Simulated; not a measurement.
Level of theory: B3LYP-D3(BJ)/def2-TZVP. In this run the bonds changed from the drawn structure B1=CC1. No frequencies were computed at this level; a stability line speaks of the orbitals, not of the geometry.

Input:
```yaml
crystal:
  periodic: [false, false, false]
  atoms:
    - { symbol: B, position_ang: [0.208036, 1.215302, -0.200252] }
    - { symbol: C, position_ang: [0.989543, 0.138792, 0.059627] }
    - { symbol: C, position_ang: [-0.676597, 0.006584, -0.058944] }
    - { symbol: H, position_ang: [1.758845, -0.567289, 0.251743] }
    - { symbol: H, position_ang: [-1.065024, -0.554308, -0.904844] }
    - { symbol: H, position_ang: [-1.214802, -0.239082, 0.85267] }
basis:
  gaussian: { orbitals: def2-tzvp }
hamiltonian:
  xc: b3lyp
  dispersion: d3bj
relax:
  max_steps: 150
```

Output:

```
Functional definition: B3LYP
661 factors; their error is unknown
mean field evaluation 1: about -2784.4386 eV, gradient 6.5e1 eV
mean field evaluation 2: about -2751.5815 eV, gradient 1.2e2 eV
mean field evaluation 4: about -2794.9882 eV, gradient 9.8e0 eV
mean field evaluation 8: about -2795.2447 eV, gradient 8.2e-2 eV
mean field evaluation 16: about -2795.2328 eV, gradient 3.7e-5 eV
mean field -2795.23276023 eV, -102.7229092617 hartree, gradient 3.7e-5 eV, S^2 0.000000; 0 other end points of the search recorded, 0 dependent functions left out
reference -2795.23297920 eV, -102.7229173086 hartree; 10, 10 occupied and 101, 101 virtual orbitals, 661 factors
relax step   1: F+E_penalty+E_count = -2795.38370462 eV  Δ(F+E_penalty+E_count) = +0.000e0 eV  max|allowed force component| = 2.064e0 eV/Å  Δτ_max = 0.0000 Å  (28 SCF iters, accepted)
these checks for a lower state are left out or cut short: starts, cluster_reference, orbital_swaps, neighbouring_geometries, increment
661 factors; their error is unknown
mean field -2795.33519419 eV, -102.7266736402 hartree, gradient 2.0e-5 eV, S^2 0.000000; 0 other end points of the search recorded, 0 dependent functions left out
reference -2795.33541231 eV, -102.7266816560 hartree; 10, 10 occupied and 101, 101 virtual orbitals, 661 factors
relax step   2: F+E_penalty+E_count = -2795.48599983 eV  Δ(F+E_penalty+E_count) = -1.023e-1 eV  max|allowed force component| = 1.211e0 eV/Å  Δτ_max = 0.0266 Å  (33 SCF iters, accepted)
these checks for a lower state are left out or cut short: starts, cluster_reference, orbital_swaps, neighbouring_geometries, increment
661 factors; their error is unknown
mean field -2795.52391117 eV, -102.7336088614 hartree, gradient 1.7e-5 eV, S^2 0.000000; 0 other end points of the search recorded, 0 dependent functions left out
reference -2795.52412648 eV, -102.7336167739 hartree; 10, 10 occupied and 101, 101 virtual orbitals, 661 factors
relax step   3: F+E_penalty+E_count = -2795.67499409 eV  Δ(F+E_penalty+E_count) = -1.890e-1 eV  max|allowed force component| = 8.112e-1 eV/Å  Δτ_max = 0.1203 Å  (39 SCF iters, accepted)
these checks for a lower state are left out or cut short: starts, cluster_reference, orbital_swaps, neighbouring_geometries, increment
661 factors; their error is unknown
mean field evaluation 32: about -2795.4704 eV, gradient 6.1e0 eV
mean field -2795.61067880 eV, -102.7367975131 hartree, gradient 2.1e-5 eV, S^2 0.000000; 0 other end points of the search recorded, 0 dependent functions left out
reference -2795.61089203 eV, -102.7368053489 hartree; 10, 10 occupied and 101, 101 virtual orbitals, 661 factors
relax step   4: F+E_penalty+E_count = -2795.76857117 eV  Δ(F+E_penalty+E_count) = -9.358e-2 eV  max|allowed force component| = 4.037e-1 eV/Å  Δτ_max = 0.0840 Å  (31 SCF iters, accepted)
these checks for a lower state are left out or cut short: starts, cluster_reference, orbital_swaps, neighbouring_geometries, increment
661 factors; their error is unknown
mean field -2795.71128591 eV, -102.7404947560 hartree, gradient 1.5e-5 eV, S^2 0.000000; 0 other end points of the search recorded, 0 dependent functions left out
reference -2795.71149622 eV, -102.7405024847 hartree; 10, 10 occupied and 101, 101 virtual orbitals, 661 factors
relax step   5: F+E_penalty+E_count = -2795.86865622 eV  Δ(F+E_penalty+E_count) = -1.001e-1 eV  max|allowed force component| = 8.066e-1 eV/Å  Δτ_max = 0.1909 Å  (38 SCF iters, accepted)
these checks for a lower state are left out or cut short: starts, cluster_reference, orbital_swaps, neighbouring_geometries, increment
661 factors; their error is unknown
mean field -2795.79695899 eV, -102.7436431837 hartree, gradient 1.1e-5 eV, S^2 0.000000; 0 other end points of the search recorded, 0 dependent functions left out
reference -2795.79716940 eV, -102.7436509161 hartree; 10, 10 occupied and 101, 101 virtual orbitals, 661 factors
relax step   6: F+E_penalty+E_count = -2795.95146088 eV  Δ(F+E_penalty+E_count) = -8.280e-2 eV  max|allowed force component| = 8.455e-1 eV/Å  Δτ_max = 0.1461 Å  (32 SCF iters, accepted)
these checks for a lower state are left out or cut short: starts, cluster_reference, orbital_swaps, neighbouring_geometries, increment
661 factors; their error is unknown
mean field -2795.92055180 eV, -102.7481851355 hartree, gradient 1.2e-5 eV, S^2 0.000000; 0 other end points of the search recorded, 0 dependent functions left out
reference -2795.92076748 eV, -102.7481930617 hartree; 10, 10 occupied and 101, 101 virtual orbitals, 661 factors
relax step   7: F+E_penalty+E_count = -2796.07151146 eV  Δ(F+E_penalty+E_count) = -1.201e-1 eV  max|allowed force component| = 7.737e-1 eV/Å  Δτ_max = 0.1936 Å  (39 SCF iters, accepted)
these checks for a lower state are left out or cut short: starts, cluster_reference, orbital_swaps, neighbouring_geometries, increment
661 factors; their error is unknown
mean field evaluation 64: about -2796.0483 eV, gradient 3.3e-3 eV
mean field -2796.03673490 eV, -102.7524547859 hartree, gradient 1.1e-5 eV, S^2 0.000000; 0 other end points of the search recorded, 0 dependent functions left out
reference -2796.03695255 eV, -102.7524627842 hartree; 10, 10 occupied and 101, 101 virtual orbitals, 661 factors
relax step   8: F+E_penalty+E_count = -2796.18494463 eV  Δ(F+E_penalty+E_count) = -1.134e-1 eV  max|allowed force component| = 1.304e0 eV/Å  Δτ_max = 0.1947 Å  (38 SCF iters, accepted)
these checks for a lower state are left out or cut short: starts, cluster_reference, orbital_swaps, neighbouring_geometries, increment
661 factors; their error is unknown
mean field -2796.14211589 eV, -102.7563274657 hartree, gradient 1.1e-5 eV, S^2 0.000000; 0 other end points of the search recorded, 0 dependent functions left out
reference -2796.14233088 eV, -102.7563353664 hartree; 10, 10 occupied and 101, 101 virtual orbitals, 661 factors
relax step   9: F+E_penalty+E_count = -2796.28821515 eV  Δ(F+E_penalty+E_count) = -1.033e-1 eV  max|allowed force component| = 5.343e-1 eV/Å  Δτ_max = 0.1999 Å  (38 SCF iters, accepted)
these checks for a lower state are left out or cut short: starts, cluster_reference, orbital_swaps, neighbouring_geometries, increment
661 factors; their error is unknown
mean field -2796.19750983 eV, -102.7583631554 hartree, gradient 1.0e-5 eV, S^2 0.000000; 0 other end points of the search recorded, 0 dependent functions left out
reference -2796.19772446 eV, -102.7583710429 hartree; 10, 10 occupied and 101, 101 virtual orbitals, 661 factors
relax step  10: F+E_penalty+E_count = -2796.34320311 eV  Δ(F+E_penalty+E_count) = -5.499e-2 eV  max|allowed force component| = 1.333e-1 eV/Å  Δτ_max = 0.1999 Å  (38 SCF iters, accepted)
these checks for a lower state are left out or cut short: starts, cluster_reference, orbital_swaps, neighbouring_geometries, increment
661 factors; their error is unknown
mean field -2796.20022569 eV, -102.7584629617 hartree, gradient 8.6e-6 eV, S^2 0.000000; 0 other end points of the search recorded, 0 dependent functions left out
reference -2796.20044060 eV, -102.7584708595 hartree; 10, 10 occupied and 101, 101 virtual orbitals, 661 factors
relax step  11: F+E_penalty+E_count = -2796.34598390 eV  Δ(F+E_penalty+E_count) = -2.781e-3 eV  max|allowed force component| = 8.678e-2 eV/Å  Δτ_max = 0.0534 Å  (33 SCF iters, accepted)
these checks for a lower state are left out or cut short: starts, cluster_reference, orbital_swaps, neighbouring_geometries, increment
661 factors; their error is unknown
mean field evaluation 96: about -2796.2004 eV, gradient 1.6e-4 eV
mean field -2796.20038423 eV, -102.7584687876 hartree, gradient 1.0e-5 eV, S^2 0.000000; 0 other end points of the search recorded, 0 dependent functions left out
reference -2796.20059921 eV, -102.7584766880 hartree; 10, 10 occupied and 101, 101 virtual orbitals, 661 factors
relax step  12: F+E_penalty+E_count = -2796.34610901 eV  Δ(F+E_penalty+E_count) = -1.251e-4 eV  max|allowed force component| = 1.424e-3 eV/Å  Δτ_max = 0.0063 Å  (33 SCF iters, accepted)
661 factors; their error is unknown
mean field -2796.20038423 eV, -102.7584687876 hartree, gradient 1.0e-5 eV, S^2 0.000000; 1 other end points of the search recorded, 0 dependent functions left out
reference -2796.20059921 eV, -102.7584766880 hartree; 10, 10 occupied and 101, 101 virtual orbitals, 661 factors
Total energy: -2796.34632399 eV, -102.7638319752 hartree
Atom 0 at     0.282988     0.010906     0.021895 Å, force     0.000305    -0.001424     0.000829 eV/Å
Atom 1 at     1.625400     0.055739     0.127749 Å, force    -0.001415     0.000677     0.000714 eV/Å
Atom 2 at    -1.141669    -0.038901    -0.090427 Å, force     0.001116     0.000142    -0.000126 eV/Å
Atom 3 at     2.689098     0.091380     0.213970 Å, force     0.000022     0.000103    -0.000890 eV/Å
Atom 4 at    -1.651842    -0.219316    -1.030819 Å, force    -0.000151     0.000157    -0.000768 eV/Å
Atom 5 at    -1.803974     0.100190     0.757631 Å, force     0.000122     0.000346     0.000242 eV/Å
Dipole moment:    -0.177692    -0.006223    -0.013328 e Å
```

Cost: roughly 25 core-seconds.
